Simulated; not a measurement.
Results of a calculation; reference values are marked as such.
Rn III, configuration [Xe] 4f14 5d8 6s2 6p4 5f2 (not the ground configuration). Code: a radial shooting solver on a logarithmic mesh with Libxc functionals. Model: scalar-relativistic Kohn-Sham, r2SCAN, spin-unpolarised, spherical densities, finite nucleus; meta-GGA in the generalised Kohn-Sham scheme; Fermi nuclear charge, rms radius 5.6915 fm.

Normalised radial functions P(r) = r R(r), r in bohr:

| r | 6s |
|---|---|
| 0.003145 | 0.0957 |
| 0.004961 | 0.1096 |
| 0.007891 | 0.1050 |
| 0.01245 | 0.0624 |
| 0.01964 | -0.0306 |
| 0.03099 | -0.1413 |
| 0.04929 | -0.1475 |
| 0.07776 | 0.0616 |
| 0.1227 | 0.2381 |
| 0.1951 | -0.0848 |
| 0.3079 | -0.3104 |
| 0.4857 | 0.3082 |
| 0.7664 | 0.3191 |
| 1.219 | -0.6791 |
| 1.923 | -0.8120 |
| 3.034 | -0.2559 |
| 4.826 | -0.0182 |
| 7.613 | -0.0002 |

6s: eigenvalue -46.596 eV, 5 radial nodes at r = 0.0173, 0.0702, 0.180, 0.401, 0.897 bohr, <r> = 1.74 bohr, 90 % of the charge inside 2.48 bohr.

Cost: the calculation behind this took 0.11 s (wall time) on one thread (processor not recorded).
